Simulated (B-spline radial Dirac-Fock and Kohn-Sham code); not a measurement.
## The M5-N45N45 Auger spectrum of Lr²⁺

System: the Lr²⁺ ion, 1s2 2s2 2p6 3s2 3p6 3d10 4s2 4p6 4d10 4f14 5s2 5p6 5d10 5f14 6s2 6p6 7s1.

These are calculated numbers from an atomic code on a B-spline grid; the model is relaxed Dirac-Fock hole states (ΔSCF) with Breit and QED corrections and a finite nucleus. The two-hole levels come from diagonalising the Coulomb interaction among the jj configurations; intensities are independent-particle Coulomb rates. Kinetic energies are from the vacuum level. The model has no electron correlation. Open outer shells are spectators and are not coupled to the holes.

```csv
kinetic energy (eV),J,leading jj holes (weight),leading LS term (weight),intensity (%)
2413.8,0,N4N4 (1.00),³P0 (0.54),0.2
2427.7,2,N4N4 (1.00),³F2 (0.63),0.5
2500.1,4,N4N5 (1.00),¹G4 (0.84),21.4
2500.9,1,N4N5 (1.00),³P1 (1.00),6.4
2503.3,2,N4N5 (1.00),³P2 (0.51),10.0
2508.9,3,N4N5 (1.00),³F3 (1.00),10.4
2568.8,0,N5N5 (1.00),¹S0 (0.54),5.6
2580.6,2,N5N5 (1.00),¹D2 (0.48),18.8
2585.5,4,N5N5 (1.00),³F4 (0.84),26.7
```

The strongest line, by its leading LS label ³F4, lies at 2585.5 eV. The mean weight of the leading component is 1.00 in jj and 0.71 in LS coupling, so jj labels describe these levels better.

Run: 110 s of CPU time on 1 thread of Neoverse-N1 (shared host), peak memory 0.68 GiB.
